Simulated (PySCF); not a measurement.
Ligand exchange on a metal centre used in film growth or etching (Mo OH-CH3). Gas-phase values, no solvent. One relaxed conformer stands for each flexible species; it need not be the lowest.

The charge on the central atom (Mulliken) from two functionals at the same geometries (BP86-D3(BJ)/def2-SVP), both in PySCF: PBE-D3(BJ)/def2-TZVP and TPSSh-D3(BJ)/def2-TZVP. 

| species | PBE-D3(BJ)/def2-TZVP (e) | TPSSh-D3(BJ)/def2-TZVP (e) |
|---|---|---|
| 0 of 6 OH replaced by CH3 ([Mo(OH)6]) | 1.38 | 1.59 |
| 2 of 6 OH replaced by CH3 ([Mo(OH)4(CH3)2]) | 1.20 | 1.30 |
| 3 of 6 OH replaced by CH3 | 1.21 | 1.28 |
| 4 of 6 OH replaced by CH3 ([Mo(OH)2(CH3)4]) | 1.15 | 1.19 |
| 5 of 6 OH replaced by CH3 ([Mo(OH)(CH3)5]) | 1.02 | 1.01 |
| 6 of 6 OH replaced by CH3 ([Mo(CH3)6]) | 0.88 | 0.82 |

Over these rows, drawn at random from the members with no instability flagged (it was tested for open shells, ions and some series alone), PBE minus TPSSh-D3(BJ): mean -0.06 e, from -0.22 e to +0.06 e.
